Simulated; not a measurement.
Polarisability of the mendelevium ion Md2+, [Rn] 5f13, at imaginary frequency. Calculated with a radial shooting solver on a logarithmic mesh with Libxc functionals: scalar-relativistic Kohn-Sham, exchange-only LDA, spin-polarised, spherical densities, finite nucleus; open shells are filled with parallel spins first (spin-orbit coupling, left out, can overturn this in heavy ions); Fermi nuclear charge, rms radius 5.89 fm (estimated from 0.836 A^(1/3) + 0.57 fm). Response by self-consistent Sternheimer equations with the Hartree and adiabatic exchange-only LDA kernel, the relativistic mass of each level held fixed and spin-orbit coupling left out.

w (hartree)  alpha1(iw) (bohr^3)
0.00266                    9.582
0.0143                     9.575
0.0360                     9.536
0.0697                     9.417
0.118                      9.144
0.186                      8.658
0.280                      7.962
0.413                      7.118
0.605                      6.156
0.892                      5.035
1.35                       3.753
2.12                       2.444
3.59                       1.318
6.94                      0.5243
17.5                      0.1188

Static values: alpha1 = 9.582 bohr^3 (1.420 angstrom^3; uncoupled 23.76). C6 = 68.13, triple-dipole C9 = 416.8 atomic units. One-pole (London) frequency 4 C6 / (3 alpha1^2) = 0.989 hartree, against 0.686 for minus the highest occupied eigenvalue.

Time and hardware: the calculation behind this took 2.7 s (wall time) on one thread (processor not recorded).
